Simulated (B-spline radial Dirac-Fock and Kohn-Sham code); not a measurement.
Magnetic form factor of the 4f shell of Rn³⁹⁺

System: the Rn³⁹⁺ ion, configuration 1s2 2s2 2p6 3s2 3p6 3d10 4s2 4p6 4d10 4f1.

The computed values come from a radial atomic solver: Dirac-Fock densities. ⟨j_K⟩ is the integral of the 4f radial density with the spherical Bessel function j_K(4πsr), s = sin θ/λ.

Hund's rules give S = 1/2, L = 3, J = 5/2 for 4f1, so g = 0.857, and the dipole approximation is F = ⟨j0⟩ + C₂⟨j2⟩ with C₂ = (2 − g)/g = 1.333.

```
s (Å⁻¹)    ⟨j0⟩    ⟨j2⟩    ⟨j4⟩    ⟨j6⟩  F (dipole)
      0  1.0000  0.0000  0.0000  0.0000      1.0000
   0.03  0.9992  0.0003  0.0000  0.0000      0.9996
   0.04  0.9985  0.0006  0.0000  0.0000      0.9993
   0.05  0.9977  0.0009  0.0000  0.0000      0.9989
   0.07  0.9955  0.0018  0.0000  0.0000      0.9979
   0.09  0.9925  0.0030  0.0000  0.0000      0.9965
   0.12  0.9867  0.0053  0.0000  0.0000      0.9938
   0.15  0.9793  0.0082  0.0000  0.0000      0.9903
   0.19  0.9671  0.0131  0.0001  0.0000      0.9845
   0.25  0.9436  0.0223  0.0002  0.0000      0.9733
   0.32  0.9092  0.0356  0.0005  0.0000      0.9567
   0.42  0.8485  0.0586  0.0015  0.0000      0.9266
   0.54  0.7615  0.0902  0.0037  0.0001      0.8818
    0.7  0.6308  0.1343  0.0094  0.0004      0.8098
    0.9  0.4620  0.1834  0.0216  0.0016      0.7065
   1.16  0.2656  0.2235  0.0448  0.0054      0.5636
   1.51  0.0807  0.2268  0.0807  0.0164      0.3831
```

Radial moments of the shell: ⟨r²⟩ = 0.1258, ⟨r⁴⟩ = 0.02508, ⟨r⁶⟩ = 0.007293 in powers of bohr.
